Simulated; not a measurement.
Reaction (substitution at a C–Se bond): `C[Se]C#N` + NH₃ → `N#CN` + `C[SeH]`

Isolated molecules relaxed with PBE0-D4/def2-TZVP; ΔE leaves out vibrations. CBS: MP2 limit from def2 TZ/QZ plus the TZ coupled-cluster correction, frozen cores. This one scheme is used for every species. Functionals use def2-TZVPP. For Se outer-core shells are correlated without core-valence functions, which leaves a few kJ/mol of doubt a bond. Scalar relativity is left out up to krypton. Each species was taken in one conformer, which may not be the lowest.

`C[Se]C#N`:

Cartesian coordinates in Å:
```
C -0.421 0.613 -0.702
Se 1.010 -0.703 -0.570
C 0.770 -1.093 1.201
N 0.639 -1.356 2.317
H -1.374 0.143 -0.476
H -0.405 0.952 -1.738
H -0.218 1.444 -0.032
```

NH₃:

Cartesian coordinates in Å:
```
N -0.168 -0.015 0.226
H 0.384 -0.856 0.111
H -0.698 0.112 -0.628
H 0.481 0.759 0.291
```

`N#CN`:

Cartesian coordinates in Å:
```
N 1.665 0.613 0.690
C 0.680 0.190 0.262
N -0.431 -0.351 -0.243
H -1.183 -0.483 0.417
H -0.732 0.030 -1.127
```

`C[SeH]`:

Cartesian coordinates in Å:
```
C -0.282 -0.257 0.390
Se 0.171 1.247 -0.764
H -0.599 -1.112 -0.202
H -1.113 0.080 1.009
H 0.559 -0.516 1.029
H 1.264 0.559 -1.462
```

```tsv
level	ΔE (kcal/mol)
B97M-V	4.2
BHLYP-D4	2.9
PBE	3.3
PBE0	2.3
LC-ωPBE	1.9
SCS-MP2/def2-QZVPP	7.4
HF/CBS(def2)	1.3
CCSD/CBS(def2)	5.6
```

Question: What does CCSD(T)/CBS give? (An estimate is asked.)

Answer: The calculation gave: +6.5 kcal/mol. The listed levels differ from it by -2.3, -3.6, -3.2, -4.2, -4.6, 0.9, -5.2, -0.9 kcal/mol.

Largest T1 diagnostic among the species: 0.014.

From r2SCAN to r2SCAN0 (25 % exact exchange), in def2-TZVPP and without D4, ΔE moves by −1.0 kcal/mol. The D4 term adds +0.9 kcal/mol with B3LYP and +0.5 kcal/mol with PBE0; it sums over pairs of atoms, weighted by their polarisabilities, and B3LYP, whose exchange is more repulsive, gets the larger term.

B3LYP here is the variant with VWN-RPA as its local correlation; programs differ in this.

CCSD(T)/CBS has its own doubt, a few kJ/mol and more with outer-core shells, so smaller differences from it don't rank the levels.

Wall-clock times of runs on species here (4 to 7 atoms): LC-wPBE/def2-TZVPP single point (3 runs), 0.75 to 2.3 s each on 2 to 4 threads; BHLYP-D4/def2-TZVPP single point (4 runs), 0.9 to 2.6 s each on 2 to 4 threads; B97M-V/def2-TZVPP single point (4 runs), 1.2 to 8.5 s each on 2 to 4 threads; CCSD(T)/def2-TZVPP single point (4 runs), 1.6 to 67 s each on 2 to 4 threads; MP2/def2-QZVPP single point (2 runs), 9.5 to 17 s each on 2 threads; PBE0-D4/def2-TZVP vibrational analysis (4 runs), 7.5 to 85 s each on 2 to 4 threads. They ran on various AMD EPYC and Arm Neoverse processors (where recorded). Some hosts were shared, so the times are rough. The program was a development build.
